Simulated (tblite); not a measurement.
C₁₁H₆F₄O₂S.
Atom-mapped SMILES: `[O:1]=[S:2](=[O:3])([c:4]1[cH:5][cH:6][cH:7][c:8]2[c:9]([F:10])[cH:11][cH:12][cH:13][c:14]12)[C:15]([F:16])([F:17])[F:18]` (hydrogens: H19 on C5; H20 on C6; H21 on C7; H22 on C11; H23 on C12; H24 on C13)

Computed geometry: GFN2-xTB, gas phase.

Problem. What internal coordinates does the optimisation give?

Solution. 
| bond | length (pm) | order |
| --- | --- | --- |
| O1=S2, S2=O3 | 142.8 | double |
| S2–C4 | 178.7 | single |
| C4–C5 | 136.8 | aromatic |
| C5–C6 | 140.1 | aromatic |
| C6–C7 | 136.8 | aromatic |
| C7–C8 | 141.0 | aromatic |
| C8–C9 | 141.3 | aromatic |
| C9–F10 | 134.7 | single |
| C9–C11 | 136.5 | aromatic |
| C11–C12 | 140.2 | aromatic |
| C12–C13 | 136.9 | aromatic |
| C13–C14 | 141.0 | aromatic |
| S2–C15 | 190.6 | single |
| C15–F16 | 132.3 | single |
| C15–F17, C15–F18 | 133.5 | single |
| C4–C14 | 141.1 | aromatic |
| C8–C14 | 142.6 | aromatic |
| C5–H19 | 107.8 | single |
| C6–H20 | 107.8 | single |
| C7–H21 | 108.0 | single |
| C11–H22 | 107.8 | single |
| C12–H23 | 107.8 | single |
| C13–H24 | 107.7 | single |

Bonds in one row agree within 1 pm and their mean is given. Orders are formal, as drawn. A selection of angles:
| angle | degrees |
| --- | --- |
| O1–S2–O3 | 118.9 |
| O1–S2–C4 | 114.2 |
| O1–S2–C15 | 106.1 |
| O3–S2–C4 | 109.9 |
| C4–S2–C15 | 100.3 |
| S2–C4–C5 | 115.0 |
| S2–C4–C14 | 122.3 |
| C5–C4–C14 | 122.6 |
| C4–C5–C6 | 120.2 |
| C4–C5–H19 | 118.7 |
| C6–C5–H19 | 121.1 |
| C5–C6–C7 | 119.7 |
| C5–C6–H20 | 119.6 |
| C7–C6–H20 | 120.7 |
| C6–C7–C8 | 120.8 |
| C6–C7–H21 | 120.8 |
| C8–C7–H21 | 118.4 |
| C7–C8–C9 | 122.1 |
| C7–C8–C14 | 120.4 |
| C9–C8–C14 | 117.5 |
| C8–C9–F10 | 117.9 |
| C8–C9–C11 | 122.6 |
| F10–C9–C11 | 119.5 |
| C9–C11–C12 | 118.9 |
| C9–C11–H22 | 120.0 |
| C12–C11–H22 | 121.1 |
| C11–C12–C13 | 121.1 |
| C11–C12–H23 | 119.0 |
| C13–C12–H23 | 119.9 |
| C12–C13–C14 | 120.5 |
| C12–C13–H24 | 120.4 |
| C14–C13–H24 | 119.1 |
| C4–C14–C13 | 124.2 |
| C4–C14–C8 | 116.3 |
| C8–C14–C13 | 119.4 |
| S2–C15–F16 | 112.0 |
| S2–C15–F18 | 108.9 |
| F16–C15–F17 | 108.7 |
| F17–C15–F18 | 107.5 |

Dihedral angles: O1–S2–C4–C5 -151° (antiperiplanar); O1–S2–C15–F16 65° (synclinal). The mirror-image conformer, all signs reversed, is as good.

The 11 C–C bonds span 1.365 Å (C9–C11, aromatic) to 1.426 Å (C8–C14, aromatic), a spread of 0.061 Å. Of the pairs four or more bonds apart, O1···H24 is among the closest relative to their van der Waals radii: 2.18 Å, 80 % of the sum of Bondi's values. The 6-membered ring C4–C5–C6–C7–C8–C14 has internal angles of 116.3° to 122.6°; it is planar, 0.00 Å rms from its mean plane, widest ring torsion 0°. The C–S distances run from 1.787 Å (S2–C4, drawn single) to 1.906 Å (S2–C15, drawn single), a spread of 0.119 Å. The 6-membered ring C8–C9–C11–C12–C13–C14 has internal angles of 117.5° to 122.6°; it is planar, 0.00 Å rms from its mean plane, widest ring torsion 0°. S2 (sulfonyl sulfur) is distorted tetrahedral (angles from 100.3° to 118.9°). The C–F distances run from 1.323 Å (C15–F16, drawn single) to 1.347 Å (C9–F10, drawn single), a spread of 0.024 Å.

Point group: C1 (no symmetry element, even within 0.4 Å). Its GFN2-xTB frequencies are all real (lowest 22 cm⁻¹). One conformer, not necessarily the lowest. 3 starts were optimised and ended at 0.00, 0.01 and 2.78 kcal/mol (GFN2-xTB); the lowest of these is shown.

Wall-clock times with 24 atoms in the input: GFN2-xTB geometry optimisation, 1 s; GFN2-xTB harmonic vibrations run, 1.8 s. They ran on one thread of Arm Neoverse V2. Each time covers all that its run computed. The hosts were shared with other jobs, which can slow a run.
